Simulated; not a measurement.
Reactions of B₂H₆OSi, SMILES `BOB[SiH3]`.

Isolated molecules relaxed with PBE0-D4/def2-TZVP; ΔE leaves out vibrations. CCSD(T)/CBS adds triple-zeta CCSD(T) − MP2 to the extrapolated MP2 energy (def2 sets, frozen cores). This one scheme is used for every species. DFT in def2-TZVPP. B3LYP here is the variant with VWN-RPA as its local correlation; programs differ in this. For Ga, Se outer-core shells are correlated without core-valence functions, which leaves a few kJ/mol of doubt a bond. Scalar relativity is left out up to krypton. One conformer a species, not always the lowest.

| reaction | B3LYP-D4 (kcal/mol) | ωB97X-V (kcal/mol) | CCSD(T)/CBS(def2) (kcal/mol) |
| --- | --- | --- | --- |
| `BOB[SiH3]` + `C[SeH]` → `C[Se][SiH3]` + `BOB` | -19.5 | -19.2 | -20.5 |
| `BOB[SiH3]` + `[NH2][GaH2]` → `[NH2][GaH][BH][SiH3]` + `BO` | 26.6 | 26.7 | 25.2 |
| `BOB[SiH3]` + `C=CC(=C)Cl` → `B/C=C(\Cl)C=C` + `OB[SiH3]` | 18.3 | 19.2 | 19.2 |
| `BOB[SiH3]` + `O[SiH2]S` → `BO[SiH2]S` + `OB[SiH3]` | -6.9 | -6.5 | -6.2 |
| `BOB[SiH3]` + `[SiH3]S` → `[SiH3]BS[SiH3]` + `BO` | 0.8 | 1.4 | 0.3 |
| `BOB[SiH3]` + `NCBCl` → `[SiH3]NCBCl` + `BOB` | -14.3 | -14.1 | -14.6 |

Largest T1 diagnostic: 0.015, for `[SiH3]BS[SiH3]`.

Wall times of runs on species here (5 to 12 atoms): PBE0-D4/def2-TZVPP single point (16 runs), 0.45 to 7 s each; PBE0-D4/def2-TZVP vibrational analysis (14 runs), 11 s to 4 min each. They ran on 2 to 4 threads of various AMD EPYC, Arm Neoverse and Intel Xeon processors (where recorded). Some hosts were shared with other jobs. The program was a development build.
